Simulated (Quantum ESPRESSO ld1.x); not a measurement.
Values are calculated unless marked as measured or tabulated.
Species: Md VIII. Configuration: [Rn] 5f8 (the NIST ground configuration). Level of theory: Dirac Kohn-Sham, relativistic LDA (MacDonald-Vosko exchange, VWN5 correlation), spin-unpolarised, spherical densities, point nucleus; open shells fill j = l - 1/2 first (ld1.x of Quantum ESPRESSO 7.5).

X-ray form factor f0, the Fourier transform of the density (f0(0) = 94):

sin(theta)/lambda (1/angstrom),f0 (electrons)
0.05,93.338
0.1,91.427
0.15,88.474
0.2,84.770
0.25,80.632
0.3,76.347
0.4,68.161
0.5,61.129
0.6,55.322
0.8,46.385
1,39.715
1.25,33.353
1.5,28.318
2,20.732

Cost: the calculation behind this took 0.93 s on one thread of Intel Xeon at 2.6 GHz. The host was shared with other jobs, which can slow a run.
